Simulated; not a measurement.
Computed with an electronic-structure code on PBE0-D4/def2-TZVP structures; ΔE is electronic, products minus reactants. CCSD(T)/CBS is the MP2 limit (def2-TZVPP, def2-QZVPP) plus CCSD(T) − MP2 in def2-TZVPP, frozen cores. DFT in def2-TZVPP. def2 core potentials past Kr. For Au, Sn outer-core shells are correlated without core-valence functions, which leaves a few kJ/mol of doubt a bond. Each species was taken in one conformer, which may not be the lowest.

Consider the redistribution: `C[O][Sn]([F])([F])[O]C` + `[F][Au]` → `C[O][Sn]([F])([F])[F]` + `C[O][Au]`.

```json
{"level": "PBE-D4", "ΔE (kJ/mol)": "-44.3", "difference from CCSD(T)/CBS": "-10.6"}
{"level": "revPBE-D4", "ΔE (kJ/mol)": "-43.0", "difference from CCSD(T)/CBS": "-9.3"}
{"level": "r2SCAN0-D4", "ΔE (kJ/mol)": "-33.9", "difference from CCSD(T)/CBS": "-0.2"}
{"level": "CAM-B3LYP-D4", "ΔE (kJ/mol)": "-23.7", "difference from CCSD(T)/CBS": "10.0"}
{"level": "PBE-QIDH", "ΔE (kJ/mol)": "-33.3", "difference from CCSD(T)/CBS": "0.4"}
{"level": "PBE", "ΔE (kJ/mol)": "-45.6", "difference from CCSD(T)/CBS": "-11.9"}
{"level": "HF/def2-SVP", "ΔE (kJ/mol)": "3.2", "difference from CCSD(T)/CBS": "36.9"}
{"level": "CCSD/def2-SVP", "ΔE (kJ/mol)": "-33.7", "difference from CCSD(T)/CBS": "0.0"}
{"level": "MP2/def2-TZVPP", "ΔE (kJ/mol)": "-45.7", "difference from CCSD(T)/CBS": "-12.0"}
{"level": "HF/CBS(def2)", "ΔE (kJ/mol)": "-0.8", "difference from CCSD(T)/CBS": "32.9"}
{"level": "CCSD(T)/CBS", "ΔE (kJ/mol)": "-33.7", "difference from CCSD(T)/CBS": "0"}
```

Largest T1 diagnostic among the species: 0.033, so the coupled-cluster value is less sure than usual.

From r2SCAN to r2SCAN0 (25 % exact exchange), in def2-TZVPP and without D4, ΔE moves by +10.1 kJ/mol. In def2-TZVPP, CCSD(T) changes the Hartree–Fock value by −35.2 kJ/mol (the triples alone add −5.9 kJ/mol) and MP2 changes it by −45.4 kJ/mol. Leaving LDA and LC-ωPBE aside and taking each functional with its dispersion term where it has one, the values, not all of them listed here, spread over 25.3 kJ/mol, from PBE-D4 to ωB97X-V. LDA lies −7.5 kJ/mol from PBE without D4.

CCSD(T)/CBS has its own doubt, a few kJ/mol and more with outer-core shells, so smaller differences from it don't rank the levels.

Wall-clock times of runs on species here (2 to 13 atoms): revPBE-D4/def2-TZVPP single point (4 runs), 0.65 to 4.6 s each on 2 to 4 threads, plus one NVIDIA H100 GPU for one of the runs; r2SCAN0-D4/def2-TZVPP single point (4 runs), 1 to 4.7 s each on 2 to 4 threads, plus one NVIDIA H100 GPU for one of the runs; MP2/def2-QZVPP single point (3 runs), 4.2 to 21 s each on 2 to 4 threads, plus one NVIDIA H100 GPU for one of the runs; PBE0-D4/def2-TZVP vibrational analysis (4 runs), 6.5 s to 2.4 min each on 2 to 4 threads, plus one NVIDIA H100 GPU for one of the runs. The processor was AMD EPYC 7R13 (where recorded). Some hosts and some GPUs were shared, and the program was a development build.
